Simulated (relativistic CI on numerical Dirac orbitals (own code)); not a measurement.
Method of calculation: Dirac-Coulomb-Breit CI, KLI orbitals optimised for each configuration, model QED (radiative potential, 1s self-energy scaled to tabulated hydrogen-like ionisation energies), unscaled Slater integrals (own radial code, finite nucleus).

Configuration list (outside the closed core [Ne]): 3s2.3p6.3d5, 3s2.3p5.3d6, 3s2.3p4.3d7, 3s.3p6.3d6, 3p6.3d7, 3s.3p5.3d7, 3s2.3p6.3d4.4s, 3s2.3p6.3d4.4p, 3s2.3p4.3d6.4s, 3s2.3p6.3d4.4d, 3s2.3p5.3d5.4s, 3s2.3p6.3d4.4f, 3s2.3p4.3d6.4p, 3s2.3p6.3d3.4s2, 3s2.3p5.3d5.4p, 3s2.3p6.3d3.4s.4p, 3s.3p5.3d6.4s, 3s2.3p6.3d3.4s.4d, 3s2.3p6.3d4.5s, 3s2.3p6.3d3.4p2, 3s2.3p5.3d4.4s2, 3s.3p6.3d5.4s, 3s2.3p6.3d4.5d, 3s2.3p6.3d4.5g, 3p6.3d6.4s, 3s2.3p4.3d5.4s2, 3s.3p6.3d4.4s2, 3s2.3p6.3d4.6s. Levels of other configurations are missing.

At this charge energies of transitions that change n are usually good to better than 1 %, and those within a shell (Δn = 0) to a few per cent.

Outline of the computed level scheme of Hs LXXXVI. Lowest level of each configuration: 3s2.3p6.3d5 2D_5/2 at 0.00 eV; 3s2.3p5.3d6 4G°_11/2 at 928.34 eV.

Some strong electric-dipole decays among the lowest 45 levels: 3s2.3p5.3d6 2D°_5/2 → 3s2.3p6.3d5 2D_5/2 (1.1e+13 s⁻¹); 3s2.3p5.3d6 2P°_3/2 → 3s2.3p6.3d5 2D_5/2 (9.1e+12 s⁻¹); 3s2.3p5.3d6 2F°_7/2 → 3s2.3p6.3d5 2D_5/2 (3.1e+12 s⁻¹); 3s2.3p5.3d6 4D°_7/2 → 3s2.3p6.3d5 2D_5/2 (9.6e+11 s⁻¹); 3s2.3p5.3d6 2P°_3/2 → 3s2.3p6.3d5 2D_5/2 (1.8e+11 s⁻¹); 3s2.3p5.3d6 2P°_1/2 → 3s2.3p6.3d5 4D_3/2 (5.3e+10 s⁻¹); 3s2.3p5.3d6 2D°_5/2 → 3s2.3p6.3d5 4G_7/2 (4.8e+10 s⁻¹); 3s2.3p5.3d6 4G°_11/2 → 3s2.3p6.3d5 2H_11/2 (4.4e+10 s⁻¹).

LS names give the leading component of a level, which can be under half, so a name can repeat, a term be missing and a line seem to break the LS rules.

Cost: the calculation behind this took 31 s on one thread (processor not recorded).
